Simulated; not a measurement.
Q: Isoelectronic series with 5 electrons, each ion in its NIST ground configuration. All-electron calculation, scalar-relativistic Kohn-Sham, SCAN, spin-unpolarised, spherical densities, finite nucleus; meta-GGA in the generalised Kohn-Sham scheme; Fermi nuclear charge, rms radius of each element as measured or else 0.836 A^(1/3) + 0.57 fm. Program: a radial shooting solver on a logarithmic mesh with Libxc functionals. Total energies (hartree) and mean radii <r> (bohr):

ion     configuration  E (hartree)       2p       2s
B        [He] 2s2 2p1    -24.61801    2.298    1.960
Sc16+    [He] 2s2 2p1   -562.15531   0.2688   0.3104
Cu24+    [He] 2s2 2p1  -1102.38316   0.1869   0.2174
Rb32+    [He] 2s2 2p1  -1830.88514   0.1428   0.1664
Rh40+    [He] 2s2 2p1  -2756.16753   0.1152   0.1339
I48+     [He] 2s2 2p1  -3889.73512  0.09619   0.1113
Pm56+    [He] 2s2 2p1   -5246.8559  0.08227  0.09453
Tm64+    [He] 2s2 2p1   -6847.6832  0.07160  0.08147
At80+    [He] 2s2 2p1  -10897.0431  0.05624  0.06217
Np88+    [He] 2s2 2p1  -13430.9747  0.05049  0.05468
Md96+    [He] 2s2 2p1  -16391.0506  0.04562  0.04812
Mt104+   [He] 2s2 2p1  -19878.7722  0.04142  0.04224

Estimate the row of Ir72+ ([He] 2s2 2p1).

A: E (hartree) -8719.0185; 2p 0.06314; 2s 0.07094.

Cost: 13 timed runs behind this took 0.04 to 2.6 s of wall time each (median 0.05 s), on one thread of Arm Neoverse V2. The hosts were shared with other jobs.
